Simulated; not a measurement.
[Co(CNH)6]2+ (C₆H₆CoN₆²⁺). Total charge 2; doublet. Geometry r2SCAN-D4/def2-SVP, basis def2-TZVP.

```tsv
run	HOMO (eV)	LUMO (eV)
A	-13.78	-8.74
B	-11.64	-10.14
C	-12.25	-10.33
D	-11.78	-10.31
```

Single mean-field runs in def2-TZVP are fitted with def2-universal-jkfit.

HOMO and LUMO are taken over both spins.

**Question.** The runs used BLYP, PBE, PBE0, r2SCAN. Estimate which is which.

**Answer.** A PBE0 (25 % exact exchange); B BLYP (0 % exact exchange); C r2SCAN (0 % exact exchange); D PBE (0 % exact exchange). Exact exchange lowers occupied and raises empty levels; among semilocal functionals meta-GGAs tend to open the gap a little, and such runs are hard to tell apart. The gap grows from 1.47 eV (PBE) to 5.03 eV (PBE0).

Timing: 4 timed runs behind this (inputs of 19 atoms) took 3.1 to 4.3 s of wall time each, on one NVIDIA H100 GPU, with 2 threads of AMD EPYC 7R13. The hosts and some GPUs were shared, so the times are rough. The program was a development build.
